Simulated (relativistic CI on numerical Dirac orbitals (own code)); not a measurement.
## Forbidden transitions in Ds⁶¹⁺

These numbers are calculated, not measured: Dirac-Coulomb-Breit CI, KLI orbitals optimised for each configuration, QED by a radiative potential, unscaled Slater integrals (own radial code, finite nucleus).

CI space (outside the closed core [Ar] 3d10): 4s²4p⁶4d¹⁰4f³, 4s²4p⁶4d⁹4f⁴, 4s²4p⁶4d¹⁰4f²5s, 4s²4p⁵4d¹⁰4f⁴, 4s²4p⁶4d¹⁰4f²5p, 4s²4p⁶4d¹⁰4f5s², 4s²4p⁴4d¹⁰4f⁵, 4s4p⁶4d¹⁰4f⁴, 4s²4p⁶4d⁹4f³5s, 4s²4p⁶4d¹⁰4f5s5p, 4s²4p⁶4d¹⁰4f²5d, 4s²4p⁶4d⁹4f²5s², 4s²4p⁶4d⁹4f³5p, 4s²4p⁶4d¹⁰4f5s5d, 4s²4p⁶4d¹⁰4f5p², 4s²4p⁶4d¹⁰4f²5f, 4p⁶4d¹⁰4f⁵, 4s²4p⁶4d¹⁰4f²5g, 4s²4p⁶4d¹⁰4f5p5d, 4s²4p⁵4d¹⁰4f³5s, 4s²4p⁶4d¹⁰4f²6s, 4s²4p⁵4d¹⁰4f²5s², 4s²4p⁶4d¹⁰4f5d², 4s²4p⁶4d¹⁰4f²6p, 4s²4p⁶4d¹⁰4f²6d, 4s²4p⁶4d¹⁰4f²6g, 4s4p⁶4d¹⁰4f²5s², 4s²4p⁶4d¹⁰4f²7s, 4p⁶4d¹⁰4f⁴5s. Levels of other configurations are missing.

```tsv
λ vac (Å)	Lower	Upper	Type	A (s⁻¹)	log gf
257.70	4s²4p⁶4d¹⁰4f³ ²K°13/2 [6]	4s²4p⁶4d¹⁰4f³ ²I°13/2 [28]	M1	1.41e+05	-4.71
268.91	4s²4p⁶4d¹⁰4f³ ⁴D°5/2 [12]	4s²4p⁶4d¹⁰4f³ ⁴D°7/2 [32]	M1	4.99e+05	-4.36
277.88	4s²4p⁶4d¹⁰4f³ ²L°15/2 [10]	4s²4p⁶4d¹⁰4f³ ²L°17/2 [29]	M1	3.07e+05	-4.19
282.63	4s²4p⁶4d¹⁰4f³ ⁴D°5/2 [12]	4s²4p⁶4d¹⁰4f³ ²F°5/2 [31]	M1	5.13e+05	-4.43
283.83	4s²4p⁶4d¹⁰4f³ ²G°9/2 [5]	4s²4p⁶4d¹⁰4f³ ²H°11/2 [21]	M1	3.78e+05	-4.26
287.84	4s²4p⁶4d¹⁰4f³ ⁴I°9/2 [1]	4s²4p⁶4d¹⁰4f³ ²G°9/2 [5]	M1	4.70e+05	-4.23
293.77	4s²4p⁶4d¹⁰4f³ ²G°9/2 [5]	4s²4p⁶4d¹⁰4f³ ²H°9/2 [19]	M1	6.89e+05	-4.05
296.65	4s²4p⁶4d¹⁰4f³ ⁴I°11/2 [4]	4s²4p⁶4d¹⁰4f³ ⁴I°13/2 [18]	M1	1.14e+06	-3.68
302.12	4s²4p⁶4d¹⁰4f³ ⁴S°3/2 [9]	4s²4p⁶4d¹⁰4f³ ⁴S°3/2 [23]	M1	7.75e+05	-4.37
310.52	4s²4p⁶4d¹⁰4f³ ⁴F°5/2 [7]	4s²4p⁶4d¹⁰4f³ ⁴F°7/2 [22]	M1	6.30e+05	-4.14
312.72	4s²4p⁶4d¹⁰4f³ ²K°13/2 [6]	4s²4p⁶4d¹⁰4f³ ⁴I°15/2 [20]	M1	3.03e+05	-4.15
315.67	4s²4p⁶4d¹⁰4f³ ⁴G°7/2 [11]	4s²4p⁶4d¹⁰4f³ ⁴G°9/2 [25]	M1	6.47e+05	-4.01
319.17	4s²4p⁶4d¹⁰4f³ ²I°11/2 [15]	4s²4p⁶4d¹⁰4f³ ²I°11/2 [27]	M1	3.27e+05	-4.22
324.18	4s²4p⁶4d¹⁰4f³ ²F°5/2 [3]	4s²4p⁶4d¹⁰4f³ ⁴D°5/2 [12]	M1	3.11e+05	-4.53
326.71	4s²4p⁶4d¹⁰4f³ ⁴I°9/2 [1]	4s²4p⁶4d¹⁰4f³ ⁴I°11/2 [4]	M1	8.02e+05	-3.81
329.51	4s²4p⁶4d¹⁰4f³ ²G°7/2 [8]	4s²4p⁶4d¹⁰4f³ ²H°9/2 [19]	M1	2.29e+05	-4.43
332.38	4s²4p⁶4d¹⁰4f³ ²D°3/2 [2]	4s²4p⁶4d¹⁰4f³ ⁴S°3/2 [9]	M1	3.95e+05	-4.58
336.28	4s²4p⁶4d¹⁰4f³ ²D°3/2 [2]	4s²4p⁶4d¹⁰4f³ ⁴F°5/2 [7]	M1	4.05e+05	-4.38
349.06	4s²4p⁶4d¹⁰4f³ ²F°5/2 [3]	4s²4p⁶4d¹⁰4f³ ⁴G°7/2 [11]	M1	5.39e+05	-4.10
353.57	4s²4p⁶4d¹⁰4f³ ²L°15/2 [10]	4s²4p⁶4d¹⁰4f³ ⁴I°15/2 [20]	M1	2.68e+05	-4.09
```

Terms are leading LS components. Brackets give the number of a level in order of energy, since labels repeat. The list gives strong lines, with weight on those to low levels, among the lowest 400 of 9933 levels, so that lines to higher ones, which can be the strongest, are missing. Levels whose partners in the same complex of configurations lie outside the list can be far off, and so can their lines. Rates are taken at the computed energies, electric ones in the length gauge.

At this charge energies of transitions that change n are usually good to better than 1 %, and those within a shell (Δn = 0) to a few per cent.

LS names give the leading component of a level, which can be under half, so a name can repeat, a term be missing and a line seem to break the LS rules.

Cost: the run behind this took 18 s on one thread (processor not recorded).
